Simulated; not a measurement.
Species: Rf2+. Configuration: [Rn] 5f14 7s2. All-electron calculation, scalar-relativistic Kohn-Sham, PBE, spin-polarised, spherical densities, point nucleus. Program: a radial shooting solver on a logarithmic mesh with Libxc functionals.

Local quantities along the radius. ELF = 1/(1 + alpha^2) is the electron localisation function; alpha = (tau - tau_W)/tau_unif compares the Pauli kinetic energy density with that of the uniform gas (summed over spins). tau is taken from the large components.

```
   r/bohr * ELF (the largest magnitude, 1, reaches the edge; | marks zero)
 0.001047 |                                                      *
  0.00143 |                                                      *
 0.001954 |                                                      *
  0.00267 |                                                      *
 0.003647 |                                                      *
 0.004983 |                                                     *
 0.006807 |                                                  *
   0.0093 |                                       *
   0.0127 |                      *
  0.01736 |                  *
  0.02371 |                               *
  0.03239 |                                        *
  0.04426 |                                 *
  0.06046 |                  *
   0.0826 |                             *
   0.1128 |                                     *
   0.1542 |                   *
   0.2106 |                             *
   0.2877 |                                     *
   0.3931 |                *
    0.537 |                              *
   0.7336 |                               *
    1.002 |                         *
    1.369 |                          *
    1.871 |                *
    2.555 |            *
    3.491 |                                      *
    4.769 |                                                    *
    6.516 |                                                     *
```

On this mesh the ELF has minima near r = 0.015, 0.060, 0.18, 0.39, 1.0, 2.2 bohr, which separate the shells, and maxima near 0.032 (0.75), 0.11 (0.69), 0.25 (0.69), 0.63 (0.64), 1.4 (0.50).

Timing: the calculation behind this needed 0.51 s of wall time on one thread of Arm Neoverse N1. The host was shared with other jobs.
